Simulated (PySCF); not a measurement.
## How the electrostatic solvation energy scales with the dielectric constant

System: silylzinc bromide, Br–Zn–SiH$_{3}$ (H$_{3}$BrSiZn), singlet, at a GFN2-xTB geometry (such geometries of metal compounds can be far from the true shape). Level: PySCF with M062X/6-31G. Sums are taken with unrounded values, so a last digit can differ.

IEF-PCM at a fixed geometry gives E(solvent) - E(gas) = -18.77 kcal/mol in acetonitrile (ε = 35.688). Other solvents: tetrahydrofuran (ε = 7.4257), chloroform (ε = 4.7113).

### Question
Estimate the other solvents by scaling with f(ε) = (ε - 1)/(2ε + 1) (Onsager, for a dipole).

### Answer
f = 0.4793 for acetonitrile; each estimate is -18.77 × f(ε)/0.4793.
| solvent | f(ε) | estimate (kcal/mol) | IEF-PCM run (kcal/mol) |
|---|---|---|---|
| tetrahydrofuran | 0.4054 | -15.88 | -15.13 |
| chloroform | 0.3561 | -13.95 | -12.89 |
The scaling leaves out higher multipoles, the cavity's shape and the solute's polarisation. Cavity and dispersion terms are in neither column.
